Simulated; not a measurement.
All-electron atom: the radium ion Ra68+ in [Ar] 3d2. All-electron calculation, Dirac Kohn-Sham, PBE, spin-unpolarised, spherical densities, finite nucleus; open shells are shared between the two j in proportion to 2j + 1; Fermi nuclear charge, rms radius 5.7211 fm. Program: a radial shooting solver on a logarithmic mesh with Libxc functionals.

Normalised radial functions P(r) = r R(r) (large component), r in bohr:

r,2p1/2,3s1/2,4s1/2
0.0005693,0.0902,0.3545,0.2179
0.0008095,0.1251,0.4536,0.2787
0.001151,0.1748,0.5733,0.3522
0.001624,0.2453,0.7091,0.4353
0.002309,0.3520,0.8601,0.5276
0.003283,0.5127,1.0056,0.6161
0.004668,0.7552,1.1101,0.6784
0.006584,1.1066,1.1151,0.6782
0.009362,1.6216,0.9374,0.5636
0.01331,2.3116,0.4856,0.2783
0.01893,3.1249,-0.2696,-0.1921
0.0267,3.8569,-1.1508,-0.7266
0.03796,4.1949,-1.7386,-1.0390
0.05398,3.7536,-1.3277,-0.6684
0.07676,2.5360,0.3634,0.4817
0.1083,1.1763,2.3216,1.4371
0.154,0.3072,2.8784,0.6839
0.2189,0.0362,1.6700,-1.4879
0.3113,0.0014,0.4251,-2.2097
0.4391,0.0000,0.0395,-0.9932
0.6243,0.0000,0.0008,-0.1314
0.8877,0.0000,0.0000,-0.0036

2p1/2: eigenvalue -23721 eV, 0 radial nodes, <r> = 0.0489 bohr, 90 % of the charge inside 0.0822 bohr. 3s1/2: eigenvalue -9414.0 eV, 2 radial nodes at r = 0.0169, 0.0722 bohr, <r> = 0.149 bohr, 90 % of the charge inside 0.219 bohr. 4s1/2 (empty): eigenvalue -4898.6 eV, 3 radial nodes at r = 0.0166, 0.0674, 0.173 bohr, <r> = 0.284 bohr, 90 % of the charge inside 0.402 bohr.

The run behind this took 0.06 s (wall time) on one thread (processor not recorded).
